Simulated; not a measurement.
Nudged elastic band run: AlClH₃NS

Input file:

```yaml
crystal:
  periodic: [false, false, false]
  atoms:
    - { symbol: "N", position_ang: [-0.601943, 1.054321, 0.139531] }
    - { symbol: Al, position_ang: [-0.190899, -0.613784, -0.299394] }
    - { symbol: S, position_ang: [1.762027, -1.520891, 0.115715] }
    - { symbol: Cl, position_ang: [-1.642567, -1.803464, -1.269037] }
    - { symbol: H, position_ang: [0.011969, 1.725296, 0.604508] }
    - { symbol: H, position_ang: [-1.512088, 1.479743, -0.049894] }
    - { symbol: H, position_ang: [2.234602, -0.389221, 0.712971] }
magnetization:
  spin_polarized: true
basis:
  gaussian: { orbitals: def2-SVP }
hamiltonian:
  xc: pbe
  dispersion: d4
neb:
  order_check: false
  images: 9
  f_tol: 0.05
  max_iterations: 49
  final_atoms:
    - { symbol: "N", position_ang: [-0.78964663, 1.24493285, 0.13019965] }
    - { symbol: Al, position_ang: [-0.01428453, -0.32568003, -0.13241177] }
    - { symbol: S, position_ang: [2.05370391, -0.66972967, 0.51262337] }
    - { symbol: Cl, position_ang: [-1.10946131, -1.87150363, -1.07826774] }
    - { symbol: H, position_ang: [-1.74717638, 1.46832863, -0.14781818] }
    - { symbol: H, position_ang: [-0.35123533, 2.05038676, 0.58083427] }
    - { symbol: H, position_ang: [2.01920128, -1.96473492, 0.08924039] }
  initial_path:
    images:
      - { positions_ang: [[-0.601943, 1.054321, 0.139531], [-0.190899, -0.613784, -0.299394], [1.762027, -1.520891, 0.115715], [-1.642567, -1.803464, -1.269037], [0.011969, 1.725296, 0.604508], [-1.512088, 1.479743, -0.049894], [2.234602, -0.389221, 0.712971]] }
      - { positions_ang: [[-0.54052759, 1.15986129, 0.15521644], [-0.14096711, -0.52685211, -0.29432233], [1.83998772, -1.40603171, 0.07289513], [-1.60733833, -1.74323782, -1.21807073], [-0.24970929, 1.53056888, 0.27265572], [-1.42671079, 1.50353951, 0.14823421], [2.1863664, -0.58584804, 0.81779155]] }
      - { positions_ang: [[-0.47911218, 1.26540159, 0.17090189], [-0.09103522, -0.43992023, -0.28925065], [1.91794843, -1.29117242, 0.03007525], [-1.57210966, -1.68301165, -1.16710446], [-0.51138758, 1.33584175, -0.05919656], [-1.34133359, 1.52733603, 0.34636242], [2.1381308, -0.78247507, 0.9226121]] }
      - { positions_ang: [[-0.41769677, 1.37094188, 0.18658733], [-0.04110333, -0.35298834, -0.28417898], [1.99590915, -1.17631313, -0.01274462], [-1.53688099, -1.62278547, -1.11613818], [-0.77306587, 1.14111463, -0.39104884], [-1.25595638, 1.55113254, 0.54449064], [2.08989519, -0.97910211, 1.02743266]] }
      - { positions_ang: [[-0.35628136, 1.47648218, 0.20227277], [0.00882856, -0.26605646, -0.27910731], [2.07386986, -1.06145385, -0.0555645], [-1.50165233, -1.5625593, -1.06517191], [-1.03474416, 0.94638751, -0.72290111], [-1.17057917, 1.57492906, 0.74261885], [2.04165959, -1.17572915, 1.13225321]] }
      - { positions_ang: [[-0.29486594, 1.58202247, 0.21795822], [0.05876045, -0.17912457, -0.27403563], [2.15183058, -0.94659456, -0.09838437], [-1.46642366, -1.50233312, -1.01420564], [-1.29642245, 0.75166038, -1.05475339], [-1.08520197, 1.59872557, 0.94074706], [1.99342399, -1.37235618, 1.23707376]] }
      - { positions_ang: [[-0.39382208, 1.51460455, 0.20040651], [0.04415145, -0.20843566, -0.24571086], [2.13220524, -0.89122158, 0.02381718], [-1.39503119, -1.57616722, -1.02701806], [-1.38657324, 0.89499403, -0.87336635], [-0.93840864, 1.68905781, 0.8687645], [1.99857945, -1.49083193, 1.00750708]] }
      - { positions_ang: [[-0.49277822, 1.44718662, 0.18285479], [0.02954246, -0.23774675, -0.21738609], [2.11257991, -0.8358486, 0.14601873], [-1.32363872, -1.65000132, -1.03983048], [-1.47672402, 1.03832768, -0.69197931], [-0.79161531, 1.77939005, 0.79678195], [2.0037349, -1.60930768, 0.77794041]] }
      - { positions_ang: [[-0.59173436, 1.3797687, 0.16530308], [0.01493346, -0.26705785, -0.18906132], [2.09295458, -0.78047562, 0.26822027], [-1.25224625, -1.72383542, -1.0526429], [-1.56687481, 1.18166133, -0.51059226], [-0.64482198, 1.86972229, 0.72479939], [2.00889036, -1.72778343, 0.54837374]] }
      - { positions_ang: [[-0.69069049, 1.31235078, 0.14775136], [0.00032447, -0.29636894, -0.16073655], [2.07332924, -0.72510264, 0.39042182], [-1.18085378, -1.79766952, -1.06545532], [-1.6570256, 1.32499498, -0.32920522], [-0.49802866, 1.96005452, 0.65281683], [2.01404582, -1.84625917, 0.31880706]] }
      - { positions_ang: [[-0.78964663, 1.24493285, 0.13019965], [-0.01428453, -0.32568003, -0.13241177], [2.05370391, -0.66972967, 0.51262337], [-1.10946131, -1.87150363, -1.07826774], [-1.74717638, 1.46832863, -0.14781818], [-0.35123533, 2.05038676, 0.58083427], [2.01920128, -1.96473492, 0.08924039]] }
```

Command:

```bash
$ dft run input.yaml --threads 2 --pin off --max-ram 3072MiB --backend cpu --events-out ev --progress --plain --runs-dir out
```

Output, in part (warnings, iteration lines, the closing report on the highest movable image, with atoms numbered from 0):

```
NEB end point (image 0): max|allowed force component| = 4.156e-3 eV/Å (the criterion of neb.relax_end_points is 1.000e-2)
NEB end point (image 10): max|allowed force component| = 1.038e-2 eV/Å (the criterion of neb.relax_end_points is 1.000e-2)
NEB iter   1: max|band force component| = 1.122e3 eV/Å  barrier→ = 157.3043 eV  barrier← = 157.3360 eV  Δτ_max = 0.1896 Å  (337 SCF iters)
NEB iter   2: max|band force component| = 7.646e2 eV/Å  barrier→ = 122.3859 eV  barrier← = 122.4176 eV  Δτ_max = 0.2000 Å  (298 SCF iters)
NEB iter   3: max|band force component| = 3.743e2 eV/Å  barrier→ = 60.2873 eV  barrier← = 60.3190 eV  Δτ_max = 0.2000 Å  (281 SCF iters)
NEB iter   4: max|band force component| = 1.851e2 eV/Å  barrier→ = 33.5140 eV  barrier← = 33.5457 eV  Δτ_max = 0.2000 Å  (282 SCF iters)
NEB iter   5: max|band force component| = 9.607e1 eV/Å  barrier→ = 16.6339 eV  barrier← = 16.6656 eV  Δτ_max = 0.1975 Å  (277 SCF iters)
NEB iter   6: max|band force component| = 5.066e1 eV/Å  barrier→ = 7.9558 eV  barrier← = 7.9875 eV  Δτ_max = 0.1978 Å  (287 SCF iters)
NEB iter   7: max|band force component| = 2.019e1 eV/Å  barrier→ = 3.5097 eV  barrier← = 3.5414 eV  Δτ_max = 0.2000 Å  (284 SCF iters)
NEB iter   8: max|band force component| = 1.300e1 eV/Å  barrier→ = 2.3281 eV  barrier← = 2.3598 eV  Δτ_max = 0.1001 Å  (278 SCF iters)
NEB iter   9: max|band force component| = 6.620e0 eV/Å  barrier→ = 1.2823 eV  barrier← = 1.3140 eV  Δτ_max = 0.0999 Å  (259 SCF iters)
NEB iter  10: max|band force component| = 4.637e0 eV/Å  barrier→ = 0.7471 eV  barrier← = 0.7788 eV  Δτ_max = 0.1006 Å  (256 SCF iters)
NEB iter  11: max|band force component| = 2.713e0 eV/Å  barrier→ = 0.3606 eV  barrier← = 0.3923 eV  Δτ_max = 0.1000 Å  (252 SCF iters)
NEB iter  12: max|band force component| = 8.350e-1 eV/Å  barrier→ = 0.2289 eV  barrier← = 0.2606 eV  Δτ_max = 0.1583 Å  (252 SCF iters)
NEB iter  13: max|band force component| = 4.271e-1 eV/Å  barrier→ = 0.2194 eV  barrier← = 0.2511 eV  CI = image 3  Δτ_max = 0.1397 Å  (248 SCF iters)
NEB iter  14: max|band force component| = 3.144e-1 eV/Å  barrier→ = 0.2257 eV  barrier← = 0.2574 eV  CI = image 3  Δτ_max = 0.0479 Å  (254 SCF iters)
NEB iter  15: max|band force component| = 1.465e-1 eV/Å  barrier→ = 0.2254 eV  barrier← = 0.2571 eV  CI = image 3  Δτ_max = 0.0182 Å  (242 SCF iters)
NEB iter  16: max|band force component| = 7.554e-2 eV/Å  barrier→ = 0.2251 eV  barrier← = 0.2568 eV  CI = image 3  Δτ_max = 0.0127 Å  (238 SCF iters)
NEB iter  17: max|band force component| = 5.168e-2 eV/Å  barrier→ = 0.2251 eV  barrier← = 0.2568 eV  CI = image 3  Δτ_max = 0.0085 Å  (218 SCF iters)
NEB iter  18: max|band force component| = 2.720e-2 eV/Å  barrier→ = 0.2249 eV  barrier← = 0.2566 eV  CI = image 3  Δτ_max = 0.0000 Å  (476 SCF iters)
Total energy: -31471.96683307 eV, -1156.5734486499 hartree
Atom 0 at    -0.452683     1.131986     0.151884 Å, force     0.001590     0.008666    -0.006420 eV/Å
Atom 1 at    -0.168043    -0.590579    -0.268476 Å, force     0.006205    -0.007184     0.002343 eV/Å
Atom 2 at     1.716760    -1.564394     0.255900 Å, force    -0.004685    -0.001490    -0.002421 eV/Å
Atom 3 at    -1.555389    -1.834732    -1.277472 Å, force    -0.002164    -0.001132    -0.001435 eV/Å
Atom 4 at    -0.512216     1.833009    -0.593719 Å, force     0.006007     0.002253    -0.009028 eV/Å
Atom 5 at    -1.153680     1.374980     0.859006 Å, force    -0.007402    -0.005145     0.015480 eV/Å
Atom 6 at     2.186352    -0.418270     0.827277 Å, force     0.000449     0.004031     0.001479 eV/Å
Dipole moment:    -0.060550     0.556259     0.149765 e Å
```

The forces met the threshold. The profile has 2 maxima (images 3, 8) with wells between them (image 6): this band takes more than one step, which may be the mechanism or a detour left from its start path. A vibrational analysis at the climbing image gives one clearly imaginary mode, 274i cm⁻¹: a first-order saddle point.

Final band:

| image | path coordinate (Å) | energy (kcal/mol) |
| --- | --- | --- |
| 0 | 0.00 | 0.0 |
| 1 | 0.61 | 1.0 |
| 2 | 1.22 | 3.7 |
| 3 | 1.83 | 5.2 |
| 4 | 2.53 | 3.3 |
| 5 | 3.23 | 0.4 |
| 6 | 3.93 | 0.1 |
| 7 | 4.64 | 1.7 |
| 8 | 5.34 | 2.0 |
| 9 | 6.04 | 0.3 |
| 10 | 6.74 | -0.7 |

Time of the run: 5.8 min on 2 threads of Intel(R) Xeon(R) Platinum 8259CL CPU @ 2.50GHz (Skylake/Cascade Lake) (shared host), peak memory 0.2 GiB.
